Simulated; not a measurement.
Gas-phase reaction R1 + R2 → P1, each structure at its B3LYP-D3(BJ)/def2-TZVP stationary point, reached from a drawn start; harmonic modes at that level show minima.
R1: H2O (SMILES O), charge 0, multiplicity 1.
R2, CH5O2 (SMILES C[O].O) (charge 0, multiplicity 2):
```
atom    x (Å)    y (Å)    z (Å)
----  -------  -------  -------
C     -0.7221  -0.4748  -0.8995
O     -0.7118   0.8452  -0.5496
H      0.2808  -0.9198  -0.8342
H     -1.3047  -0.9898  -0.1099
H     -1.2047  -0.6685  -1.8639
O      1.2928   0.3553   1.4395
H      0.6393   0.8020   0.8787
H      1.7306   1.0505   1.9389
```
P1, CH7O3 (SMILES C[O].O.O) (charge 0, multiplicity 2):
```xyz
11

C      0.0227    -0.7103    -1.4919
O      0.8621     0.3569    -1.4613
H      0.4554    -1.5893    -0.9874
H     -0.8333    -0.4458    -0.8239
H     -0.3488    -0.9538    -2.4932
O      1.0919     0.9571     1.2738
H      1.2482     0.8011     0.3222
H      1.8326     0.5612     1.7425
O     -1.5280    -0.0106     1.1592
H     -2.1551     0.6882     1.3688
H     -0.6478     0.3453     1.3913
```

P less R. No zero-point or thermal terms; singlets are restricted closed shells; open shells are unrestricted. One arrangement of each flexible species, with no search for the lowest. No counterpoise correction.

Frozen-core correlation throughout.

The values were computed with an electronic-structure code. No computed number here is a measurement.

Total energies in hartree:

```
structure  PBE/def2-TZVPPD  r2SCAN/def2-TZVPPD  CCSD(T)/aug-cc-pVDZ
---------  ---------------  ------------------  -------------------
R1              -76.383563          -76.425530           -76.273845
R2             -191.355762         -191.472572          -191.066881
P1             -267.754316         -267.911941          -267.353543
```

Question: Work out the reaction energy at each level in kJ/mol (1 hartree = 2625.49964 kJ/mol), and say how far PBE/def2-TZVPPD lies from CCSD(T)/aug-cc-pVDZ.

Answer: 
- PBE/def2-TZVPPD: (-267.754316) − (-76.383563) − (-191.355762) = -0.014991 hartree = -39.4 kJ/mol
- r2SCAN/def2-TZVPPD: (-267.911941) − (-76.425530) − (-191.472572) = -0.013839 hartree = -36.3 kJ/mol
- CCSD(T)/aug-cc-pVDZ: (-267.353543) − (-76.273845) − (-191.066881) = -0.012817 hartree = -33.7 kJ/mol
PBE/def2-TZVPPD less CCSD(T)/aug-cc-pVDZ: -5.7 kJ/mol. CCSD(T)/aug-cc-pVDZ is the level counted from, the highest shown, and no exact or measured value.
